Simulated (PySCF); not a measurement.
# A survey of ¹⁹F NMR shifts

[PySCF 2.14: structure optimised with GFN2-xTB; PBE0/pcSseg-1 with gauge-including orbitals; no relativistic terms; no solvent model; equivalent nuclei averaged; a single conformation]

Shieldings were converted by a linear fit to measured shifts: ¹⁹F: δ = 146.13 − 0.903σ +14.6 on sp3 carbon (rms 6.0 ppm, 223 shifts, 7.0 ppm with the 5 outliers that the fit left out vs CFCl3, solution or neat liquid). Occasional misses reach two or three times the rms, and more in compound classes unlike the fitted ones.

Q: Give the ¹⁹F shifts of `COC(=S)[C@H](F)OC`, `C=C(C)[SiH2][C@H](F)CC`.

A: 
```tsv
compound	environment	δ (ppm)
COC(=S)[C@H](F)OC	fluorine on an sp3 carbon	-134.7
C=C(C)[SiH2][C@H](F)CC	fluorine on an sp3 carbon	-225.1
```

Q: Order these by ¹⁹F shift, lowest first.
A. FC(F)(F)C([SiH3])([SiH3])C(Cl)Cl
B. C=CC#CC(=O)OCC(F)(F)F
C. C=CC[Si@@H]1NC[C@H](CF)N1
D. Fc1csc(Cl)p1
E. COC(=S)[C@H](F)OC

A: C (-226.9 ppm, fluorine on an sp3 carbon), E (-134.7 ppm, fluorine on an sp3 carbon), D (-110.1 ppm, aryl fluorine), B (-74.4 ppm, fluorine of a CF3 group), A (-58.7 ppm, fluorine of a CF3 group).

Time and hardware: 7 timed runs behind this (PBE0/pcSseg-1 NMR shielding; inputs of 8 to 23 atoms) took 26 s to 1.8 min of wall time each (median 74 s), on one thread of various Arm Neoverse and Intel Xeon processors (where recorded). Some hosts were shared with other jobs.
